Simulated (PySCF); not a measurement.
Ga(F)(Et)(OH) (C2H6FGaO), SMILES C[CH2][Ga]([F])[OH]. Atoms are numbered in the order given.

```xyz
11

Ga     0.0269    -0.3873     0.0000
F      1.0401    -1.8184     0.0000
C      0.8268     1.3976     0.0000
C     -0.1667     2.5540     0.0000
H      1.4933     1.4384    -0.8777
H      1.4933     1.4384     0.8777
H     -0.8202     2.5373     0.8864
H     -0.8202     2.5373    -0.8864
H      0.3491     3.5277     0.0000
O     -1.6933    -0.8401     0.0000
H     -2.3030    -0.0957     0.0000
```

Geometry optimised at PBE0-D3(BJ)/def2-SVP. The structure was generated by enumeration; whether it is a known compound was not checked. The values are those of a single conformer.

Computed with PBE/def2-TZVP run with PySCF.

Atomic charges (e):

| atom | meta-Löwdin | IAO | Mulliken |
|---|---|---|---|
| Ga1 | 0.94 | 1.09 | 0.58 |
| F2 | -0.48 | -0.51 | -0.35 |
| C3 | -0.42 | -0.56 | -0.33 |
| C4 | -0.33 | -0.42 | -0.37 |
| H5 | 0.14 | 0.17 | 0.14 |
| H6 | 0.14 | 0.17 | 0.14 |
| H7 | 0.11 | 0.14 | 0.12 |
| H8 | 0.11 | 0.14 | 0.12 |
| H9 | 0.12 | 0.15 | 0.13 |
| O10 | -0.67 | -0.72 | -0.49 |
| H11 | 0.34 | 0.36 | 0.30 |
